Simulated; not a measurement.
# Redistribution: CH2Br2 + C3H4F2 → CH2BrF + C3H4BrF

Species: CH2Br2 (dibromomethane) `BrCBr`, singlet; C3H4F2 `F/C=C\CF`, singlet; CH2BrF (bromofluoromethane) `FCBr`, singlet; C3H4BrF `FC/C=C/Br`, singlet. The partners trade Br for F; both sit on C, so the bond types are kept.

Shapes, held fixed at every level: PBE0-D4/def2-TZVP. Flexible molecules stand in one conformer, not always the lowest. Programs: an electronic-structure code. The zero-point and thermal change to 298 K, harmonic and unscaled (PBE0-D4/def2-TZVP), is +0.1 kJ/mol.

| level | kind | ΔH(298 K) (kJ/mol) | less CCSD(T)/def2-TZVPP |
| --- | --- | --- | --- |
| HF/def2-SVP | Hartree–Fock | 0.0 | +3.0 |
| PBE-D4/def2-TZVPP | GGA | -2.6 | +0.4 |
| BHLYP-D4/def2-TZVPP | global hybrid | -0.9 | +2.1 |
| wB97M-V/def2-TZVPP | range-separated hybrid | -0.2 | +2.8 |
| wB97X-V/def2-TZVPP | range-separated hybrid | -0.8 | +2.2 |
| MP2/def2-TZVPP | perturbation theory | -3.5 | -0.5 |
| CCSD/def2-SVP | coupled cluster or CI | +0.3 | +3.3 |
| CCSD(T)/def2-TZVPP | coupled cluster or CI | -3.0 | 0.0 |

The highest level, CCSD(T)/def2-TZVPP, gives ΔH(298 K) = -3.0 kJ/mol; the levels span -3.5 to +0.3. That is about zero within the method's error. They disagree on the sign: 1 of 8 are positive. The column of differences is taken from that level and isn't an error. No measured value is set beside it here. Relativity is left out for Br. Outer-core shells of Br are correlated, in sets that cover them unevenly.

Run times: 16 timed runs behind this (inputs of 5 to 9 atoms) needed 0.7 s to 3.1 min of wall time each (median 5.4 s), on 2 to 4 threads of AMD EPYC 7B13 or Arm Neoverse V1 (where recorded). Among them: PBE-D4/def2-TZVPP single point (2 runs), 0.8 to 2 s each; PBE0-D4/def2-TZVP vibrational analysis (4 runs), 14 s to 3.1 min each. The times give a sense of scale, and aren't a controlled comparison. Some hosts were shared, so the times are rough. The program was a development build.
